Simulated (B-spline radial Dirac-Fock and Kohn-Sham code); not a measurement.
**X-ray form factors of americium in several charge states**

Calculated with a radial atomic solver, using relativistic Hartree-Fock (Dirac-Fock) wave functions, averaged over the configuration.

Configurations: Am⁶⁶⁺ [Ar] 3d10 4s1; Am⁶⁹⁺ [Ar] 3d8; Am⁷³⁺ [Ar] 3d4; Am⁷⁶⁺ [Ar] 3d1; Am⁷⁷⁺ [Ne] 3s2 3p6; Am⁸¹⁺ [Ne] 3s2 3p2. The first column is f₀ of Am⁶⁶⁺, the others are differences from it.

```csv
s (Å⁻¹),Am⁶⁶⁺,Δ Am⁶⁹⁺,Δ Am⁷³⁺,Δ Am⁷⁶⁺,Δ Am⁷⁷⁺,Δ Am⁸¹⁺
0,29.000,-3.000,-7.000,-10.000,-11.000,-15.000
0.05,28.991,-2.998,-6.996,-9.995,-10.995,-14.993
0.1,28.965,-2.991,-6.984,-9.980,-10.979,-14.972
0.15,28.920,-2.979,-6.965,-9.955,-10.952,-14.938
0.2,28.858,-2.962,-6.938,-9.920,-10.915,-14.890
0.25,28.779,-2.941,-6.903,-9.876,-10.868,-14.828
0.3,28.683,-2.916,-6.861,-9.822,-10.810,-14.753
0.35,28.570,-2.886,-6.811,-9.759,-10.742,-14.665
0.4,28.441,-2.853,-6.755,-9.687,-10.665,-14.565
0.45,28.295,-2.815,-6.692,-9.606,-10.579,-14.451
0.5,28.134,-2.774,-6.622,-9.516,-10.483,-14.326
0.6,27.766,-2.681,-6.464,-9.313,-10.265,-14.042
0.7,27.342,-2.576,-6.284,-9.081,-10.016,-13.715
0.8,26.866,-2.461,-6.084,-8.822,-9.738,-13.349
0.9,26.343,-2.339,-5.868,-8.540,-9.435,-12.949
1,25.778,-2.211,-5.638,-8.239,-9.111,-12.519
1.1,25.177,-2.081,-5.398,-7.922,-8.769,-12.063
1.2,24.546,-1.949,-5.151,-7.593,-8.414,-11.588
1.4,23.211,-1.689,-4.644,-6.911,-7.676,-10.592
1.6,21.817,-1.445,-4.138,-6.219,-6.924,-9.566
```
